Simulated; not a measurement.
Values are calculated unless marked as measured or tabulated.
Dispersion coefficients C6 (hartree bohr^6) between ground-configuration atoms and ions, from the Casimir-Polder integral (3/pi) of alpha_A(iw) alpha_B(iw). Level of theory: scalar-relativistic Kohn-Sham, LB94 model potential, spin-polarised, spherical densities, finite nucleus; open shells are filled with parallel spins first (spin-orbit coupling, left out, can overturn this in heavy ions); Fermi nuclear charge, rms radius of each element as measured or else 0.836 A^(1/3) + 0.57 fm (a radial shooting solver on a logarithmic mesh with Libxc functionals). Response by self-consistent Sternheimer equations with the Hartree and adiabatic LDA kernel, the relativistic mass of each level held fixed and spin-orbit coupling left out. For heavy and open-shell atoms this level of theory can miss by tens of per cent.

| C6 | P+ | Fm+ | As+ | Cl | Cf+ | Rn2+ | F |
|---|---|---|---|---|---|---|---|
| P+ | 73.51 |  |  |  |  |  |  |
| Fm+ | 144.3 | 294.5 |  |  |  |  |  |
| As+ | 81.78 | 161.1 | 91.30 |  |  |  |  |
| Cl | 82.93 | 162.3 | 92.65 | 94.37 |  |  |  |
| Cf+ | 153.7 | 314.1 | 171.5 | 172.7 | 335.1 |  |  |
| Rn2+ | 93.67 | 184.5 | 105.7 | 108.0 | 195.7 | 127.2 |  |
| F | 24.36 | 48.12 | 27.67 | 28.42 | 50.95 | 34.06 | 9.256 |

Static polarisabilities (bohr^3): P+ ([Ne] 3s2 3p2) 14.34, Fm+ ([Rn] 5f12 7s1) 35.93, As+ ([Ar] 3d10 4s2 4p2) 15.55, Cl ([Ne] 3s2 3p5) 14.94, Cf+ ([Rn] 5f10 7s1) 39.20, Rn2+ ([Hg] 6p4) 15.00, F ([He] 2s2 2p5) 3.543. The combination rule 2 Ca Cb / ((alpha_b/alpha_a) Ca + (alpha_a/alpha_b) Cb) gives 24.47 for F-P+, against 24.36 from the integral.

Run times: 7 timed runs behind this needed 0.29 to 3.5 s of wall time each (median 2 s), on one thread (processor not recorded).
